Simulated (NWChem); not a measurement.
Species: GaH4OCl; SMILES of its parts O.[Cl][GaH2]

```xyz
7

Ga     0.5990    -0.4769     0.0495
H      1.0844    -1.0124    -1.3412
H      1.2694    -0.6381     1.4481
Cl    -0.6968     1.3209    -0.1148
O     -1.2099    -1.6074     0.2499
H     -1.8237    -0.8505     0.2252
H     -1.4143    -2.1376    -0.5320
```
Atoms are numbered in this order, from 1.

Computed with NWChem. Structure relaxed at the PBE0/def2-SVP level. GIAO values for the isolated, static molecule; σ is the absolute isotropic shielding, δ = σ(reference) − σ with the isolated reference molecule computed at the same levels (1H: tetramethylsilane, 17O: water).

For level PBE/pcSseg-1:

| Quantity | Result |
|---|---|
| σ Ga1 (ppm) | 1363.0 |
| δ H2 (ppm) | 5.31 |
| δ H3 (ppm) | 5.36 |
| σ Cl4 (ppm) | 892.4 |
| δ O5 (ppm) | 59.3 |
| δ H6 (ppm) | 2.46 |
| δ H7 (ppm) | 2.69 |

Question: Estimate the same quantities for level BHandHLYP/pcSseg-1.

Answer: The σ Ga1 (ppm) is 1502.9. The δ H2 (ppm) is 4.74 and the δ H3 (ppm) is 4.82. The σ Cl4 (ppm) is 962.6 and the δ O5 (ppm) is 49.2. The δ H6 (ppm) comes out as 3.30 and the δ H7 (ppm) is 3.15.
